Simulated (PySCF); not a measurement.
**Computed structure and properties of [Er(C6H6)H2]+**

System: [Er(C6H6)H2]+ (singlet in the valence; each metal's 4f electrons, 11 of them, lie in its core potential, out of spins and levels); start: displaced along the imaginary mode (Cs). Method: PySCF 2.14.0, RKS B3LYP, Er lcecp-1-SVP with ECP57, C def2-SVP, H def2-SVP; non-relativistic Hamiltonian with scalar-relativistic core potentials where named; density fitting; no spin-orbit coupling.

Input of the relaxation:

```python
mol = gto.M(atom='''
Er    -0.00000     0.00350    -0.81560
C      1.22020     0.70233     1.78363
C      0.00000     1.40525     1.78301
C     -1.22020     0.70233     1.78363
C     -1.22079    -0.70453     1.77932
C     -0.00000    -1.40665     1.77301
C      1.22079    -0.70453     1.77932
H      2.16788     1.24717     1.79991
H      0.00000     2.49882     1.81166
H     -2.16788     1.24717     1.79991
H     -2.16781    -1.25012     1.79078
H     -0.00000    -2.50035     1.79021
H      2.16781    -1.25012     1.79078
H      1.64579    -0.25000    -1.84435
H     -1.64579    -0.25000    -1.84435''',
    basis={'Er': 'lcecp-1-SVP', 'C': 'def2-SVP', 'H': 'def2-SVP'},
    ecp={'Er': 'lcecp-1-SVP'},
    charge=1, spin=0)
mf = dft.RKS(mol, xc='B3LYP')
mf.grids.atom_grid = (50, 194)  # f atoms: unpruned, at least (60, 302)
mf = mf.density_fit()  # fitting sets: Er AutoAux, C def2-universal-JKFIT, H def2-universal-JKFIT
mf.conv_tol = 1e-08; mf.max_cycle = 55
mf.kernel(dm0)  # dm0: converged density of the start geometry
# quasi-Newton relaxation in Cartesian coordinates to a largest gradient under 0.00045 Eh/bohr, steps kept in the point group
```

Run from Python with OMP_NUM_THREADS=4; the lines above give its settings. Where DIIS fails, smearing, a level shift and second-order steps follow.
It took 95 s on 4 threads of Arm Neoverse V1, with other jobs on the host, from the converged density of the start.

Course of the relaxation:

| step | energy above end (eV) | largest force component within the symmetry (eV/Å) |
| --- | --- | --- |
| 0 | 0.1862 | 0.214 |
| 1 | 0.1817 | 0.147 |
| 2 | 0.1479 | 0.254 |
| 3 | 0.1002 | 0.179 |
| 4 | 0.0725 | 0.258 |
| 5 | 0.0594 | 0.190 |
| 6 | 0.0246 | 0.116 |
| 7 | 0.0085 | 0.181 |
| 8 | 0.0063 | 0.259 |
| 9 | 0.0037 | 0.206 |
| 10 | 0.0026 | 0.169 |
| 11 | 0.0015 | 0.129 |
| 12 | 0.0003 | 0.031 |
| 13 | 0.0001 | 0.013 |
| 14 | 0.0000 | 0.006 |

Relaxed geometry (Cs):

```xyz
15

Er    0.0000    0.3350   -0.7722
C     1.2191    0.7446    1.7645
C     0.0000    1.4410    1.8592
C    -1.2191    0.7446    1.7645
C    -1.2199   -0.6561    1.6062
C     0.0000   -1.3519    1.5368
C     1.2199   -0.6561    1.6062
H     2.1669    1.2843    1.8361
H     0.0000    2.5242    2.0116
H    -2.1669    1.2843    1.8361
H    -2.1643   -1.1995    1.5421
H     0.0000   -2.4367    1.4067
H     2.1643   -1.1995    1.5421
H     1.5528   -0.6840   -1.2894
H    -1.5528   -0.6840   -1.2894
```

```json
{"contact": "Er1–C2 (C6H6)", "Å": "2.844"}
{"contact": "Er1–H14 (H)", "Å": "1.928"}
{"contact": "Er1–H15 (H)", "Å": "1.928"}
```

On the finer grid (75, 302):

- HOMO: -11.03 eV
- LUMO: -6.82 eV
- Dipole about the centre of mass: 4.72 D
- Set of Mulliken populations of Er1 outside the core potential: s 2.68, p 6.33, d 1.18, f 0.02
- D3(BJ) dispersion energy (not in the energies): -0.751 eV

```
atom  Mulliken (e)  Löwdin (e)  spin (e)
 Er1          0.79        0.62      0.00
  C2         -0.02        0.02      0.00
  C3         -0.04        0.01      0.00
  C4         -0.02        0.02      0.00
  C5          0.02        0.05      0.00
  C6          0.00        0.04      0.00
  C7          0.02        0.05      0.00
  H8          0.08        0.07      0.00
  H9          0.08        0.07      0.00
 H10          0.08        0.07      0.00
 H11          0.09        0.08      0.00
 H12          0.09        0.08      0.00
 H13          0.09        0.08      0.00
 H14         -0.13       -0.14      0.00
 H15         -0.13       -0.14      0.00
```

The 4f levels lie in the core potential and are missing. Their spin isn't counted.

On the grid (50, 194), as all that follows. Harmonic modes: a minimum; lowest 98 cm⁻¹ (negative: unstable), highest 3228 cm⁻¹, zero-point energy 3.064 eV.

Taking off one C6H6 (charge 0, singlet; the rest: singlet) in vacuum, both parts rigid, costs 1.96 eV; the small basis without counterpoise inflates it.

Rigid scan of C6H6 along the line from its metal, all other atoms held (where the atom bridges, its other bond changes as well):

| distance to the ring centre (Å) | energy (eV) |
| --- | --- |
| 2.18 | 0.330 |
| 2.28 | 0.129 |
| 2.38 | 0.029 |
| 2.48 | 0.000 |
| 2.58 | 0.022 |
| 2.68 | 0.078 |
| 2.88 | 0.251 |
| 3.18 | 0.562 |
| 3.58 | 0.942 |
| 4.08 | 1.293 |

Taking off one H (charge -1, singlet; the rest: singlet) in vacuum, both parts rigid, costs 13.76 eV; the small basis without counterpoise inflates it. Most of it is the attraction of opposite charges; other ways to part are cheaper, and one spin state was tried for the rest.

Rigid scan of H along the line from its metal, all other atoms held (where the atom bridges, its other bond changes as well):

```json
{"distance to H14 (Å)": "1.63", "energy (eV)": "0.590"}
{"distance to H14 (Å)": "1.73", "energy (eV)": "0.232"}
{"distance to H14 (Å)": "1.83", "energy (eV)": "0.052"}
{"distance to H14 (Å)": "1.93", "energy (eV)": "0.000"}
{"distance to H14 (Å)": "2.03", "energy (eV)": "0.042"}
{"distance to H14 (Å)": "2.13", "energy (eV)": "0.150"}
{"distance to H14 (Å)": "2.33", "energy (eV)": "0.490"}
{"distance to H14 (Å)": "2.63", "energy (eV)": "1.128"}
{"distance to H14 (Å)": "3.03", "energy (eV)": "1.973"}
{"distance to H14 (Å)": "3.53", "energy (eV)": "2.847"}
```

One start shape was tried, so this needn't be the lowest isomer.

An lcecp potential fixes the number of 4f electrons, so in runs with it no electron can move into or out of that shell.
